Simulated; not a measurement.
Isomers of C$_{6}$H$_{16}$Ge (singlet), relaxed with PBE-D4/def2-SVP; total energies from the program at RPA@PBE/def2-TZVP.

```
isomer           description  energy (Eh)
     A      GeHEt3 (C₆H₁₆Ge)  -2314.04945
     B  Ge(iPr)Me3 (C₆H₁₆Ge)  -2314.06912
```

Correlated methods freeze 15 core orbitals; core or outer-core shells of Ge are correlated, in sets that lack core-valence functions.

Work out the relative energies (1 Eh = 2625.5 kJ/mol) and the Boltzmann populations at 1200 K from electronic energies alone (R = 8.314 J/mol/K).

ΔE: A 51.6, B 0.0 kJ/mol. RT = 9.98 kJ/mol. Factors exp(−ΔE/RT): A 0.00568, B 1; sum 1.006. Populations: A 0.6 %, B 99.4 %. Zero-point energy, vibrational entropy and symmetry numbers are left out and can shift these; an error of 4 kJ/mol changes a ratio by a factor of 1.5. Over the other density-functional and correlated levels in def2 sets, the gap between B and A ranges from 41 to 59 kJ/mol.

Cost: of two timed runs behind this (inputs of 23 atoms), the shorter took 22 s of wall time and the longer 23 s, on 4 threads of Arm Neoverse V1. The hosts were shared, so the times are rough. The program was a development build.
